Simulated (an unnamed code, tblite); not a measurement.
Forces on mer-V(acnac)3 (C₁₅H₂₄N₃O₃V) at its PBE-D4/def2-SVP geometry. Total charge 0; triplet.

The xTB rows come from tblite. Single mean-field runs in def2-TZVP are fitted with def2-universal-jkfit.

GFN1-xTB (tblite), largest force 1.51 eV/Å:

```xyz
46
positions Å, forces eV/Å
C     0.122    1.195    2.728   -0.219   -0.331   -1.138
C     0.719    2.357    3.487    0.250    0.505    0.227
C    -0.339    0.061    3.403   -0.125    0.135   -0.142
C    -1.000   -1.031    2.755    0.168    0.405   -0.822
C    -1.697   -2.059    3.619   -0.215   -0.326    0.203
C     2.129    0.994   -1.682   -0.863   -0.377    0.698
C     2.507    1.940   -2.798    0.057    0.399   -0.439
C     3.096    0.157   -1.096   -0.186    0.069   -0.017
C     2.824   -0.758   -0.046   -0.891    0.159    0.026
C     3.953   -1.616    0.485    0.170   -0.331    0.274
C    -1.494   -1.183   -2.313    0.498    0.353    1.036
C    -1.383   -2.311   -3.311    0.117   -0.485   -0.357
C    -2.358   -0.113   -2.534    0.019   -0.136    0.161
C    -2.557    0.956   -1.598    0.640   -0.329    0.434
C    -3.656    1.951   -1.898   -0.282    0.315   -0.094
N    -1.055   -1.121    1.438   -0.345   -0.236    1.172
N     1.607   -0.905    0.474    1.126   -0.141   -0.143
N    -1.828    1.065   -0.510   -0.942    0.194   -0.683
O     0.062    1.360    1.442    0.206   -0.509    1.408
O     0.888    1.026   -1.330    1.308   -0.141   -0.268
O    -0.742   -1.322   -1.258   -0.699    0.362   -1.095
V    -0.122    0.020    0.022    0.009    0.172   -0.231
H     0.731    2.193    4.580   -0.023    0.045   -0.565
H     1.756    2.535    3.132   -0.557   -0.183    0.178
H     0.148    3.282    3.262    0.235   -0.552    0.109
H    -0.281    0.051    4.500   -0.044   -0.017   -0.518
H    -1.124   -2.260    4.547   -0.219    0.132   -0.522
H    -1.842   -3.015    3.079    0.092    0.524    0.220
H    -2.697   -1.687    3.932    0.554   -0.133   -0.255
H    -1.615   -1.912    1.095    0.294    0.331    0.373
H     3.575    1.872   -3.075   -0.545   -0.005    0.180
H     1.884    1.725   -3.691    0.330    0.035    0.505
H     2.275    2.982   -2.497    0.134   -0.587   -0.076
H     4.126    0.215   -1.472   -0.476   -0.032    0.172
H     4.941   -1.280    0.119   -0.531   -0.095    0.143
H     3.814   -2.673    0.172    0.001    0.597    0.131
H     3.967   -1.602    1.595   -0.058    0.032   -0.584
H     1.576   -1.604    1.228    0.259    0.295   -0.424
H    -2.060   -2.183   -4.177    0.328   -0.030    0.459
H    -0.336   -2.378   -3.675   -0.563    0.120    0.208
H    -1.605   -3.277   -2.812    0.064    0.569   -0.213
H    -2.973   -0.122   -3.444    0.275    0.034    0.440
H    -4.642    1.446   -1.966    0.561    0.196    0.101
H    -3.478    2.438   -2.880   -0.011   -0.274    0.525
H    -3.716    2.741   -1.124    0.070   -0.435   -0.351
H    -2.099    1.849    0.098    0.027   -0.293   -0.445
```

GFN2-xTB (tblite), largest force 1.33 eV/Å:

```
C -0.154 -0.382 -1.230
C 0.258 0.489 0.329
C -0.169 0.065 -0.127
C 0.159 0.390 -0.849
C -0.165 -0.293 0.373
C -0.992 -0.391 0.739
C 0.160 0.414 -0.479
C -0.123 -0.010 0.038
C -0.920 0.196 0.011
C 0.333 -0.288 0.193
C 0.600 0.427 1.102
C 0.069 -0.469 -0.443
C -0.033 -0.108 0.191
C 0.742 -0.283 0.543
C -0.344 0.275 -0.256
N -0.003 0.211 0.842
N 0.755 0.226 -0.418
N -0.659 -0.200 -0.727
O 0.079 -0.622 1.110
O 1.147 -0.222 -0.122
O -0.646 0.462 -0.808
V -0.020 -0.052 0.010
H -0.025 0.060 -0.629
H -0.576 -0.158 0.206
H 0.274 -0.546 0.145
H -0.058 -0.017 -0.611
H -0.278 0.127 -0.548
H 0.091 0.539 0.255
H 0.581 -0.161 -0.239
H 0.196 0.245 0.181
H -0.606 0.005 0.191
H 0.360 0.066 0.500
H 0.156 -0.590 -0.117
H -0.552 -0.039 0.201
H -0.577 -0.144 0.180
H 0.028 0.605 0.131
H -0.030 0.033 -0.597
H 0.086 0.186 -0.253
H 0.370 -0.040 0.514
H -0.594 0.093 0.194
H 0.072 0.563 -0.261
H 0.322 0.038 0.520
H 0.580 0.237 0.084
H -0.050 -0.283 0.564
H 0.056 -0.447 -0.389
H 0.100 -0.206 -0.244
```

PBE-D4/def2-TZVP (unnamed code), largest force 0.32 eV/Å:

```
C -0.053 -0.206 0.236
C 0.076 0.172 0.033
C -0.014 0.084 -0.042
C 0.041 0.078 -0.031
C -0.102 -0.119 0.123
C 0.265 -0.134 0.080
C -0.011 0.137 -0.143
C -0.042 0.014 -0.002
C -0.023 0.067 -0.085
C 0.126 -0.126 0.082
C -0.209 0.190 -0.140
C 0.060 -0.159 -0.082
C 0.038 -0.082 0.035
C 0.040 -0.071 -0.010
C -0.146 0.113 -0.059
N -0.115 -0.154 0.235
N 0.265 -0.118 0.043
N -0.200 0.145 -0.119
O 0.020 0.089 0.120
O 0.105 0.083 -0.104
O -0.061 -0.095 -0.138
V -0.032 -0.009 0.050
H -0.016 0.017 -0.293
H -0.262 -0.063 0.099
H 0.134 -0.242 0.071
H -0.012 0.005 -0.311
H -0.132 0.055 -0.250
H 0.041 0.258 0.132
H 0.267 -0.087 -0.089
H 0.108 0.137 0.109
H -0.277 -0.003 0.093
H 0.169 0.040 0.223
H 0.072 -0.266 -0.062
H -0.294 -0.013 0.101
H -0.266 -0.069 0.085
H 0.026 0.281 0.069
H -0.007 0.008 -0.286
H 0.047 0.127 -0.152
H 0.168 -0.009 0.241
H -0.273 0.031 0.085
H 0.037 0.253 -0.129
H 0.177 -0.001 0.256
H 0.257 0.122 0.028
H -0.032 -0.124 0.252
H 0.026 -0.216 -0.196
H 0.019 -0.138 -0.156
```

Wall-clock times with 46 atoms in the input: PBE-D4/def2-TZVP single point in the unnamed code, 12 s on one NVIDIA H100 GPU, with 2 threads of AMD EPYC 7R13. The times give a sense of scale. The hosts and some GPUs were shared, so the times are rough. The unnamed code was a development build.
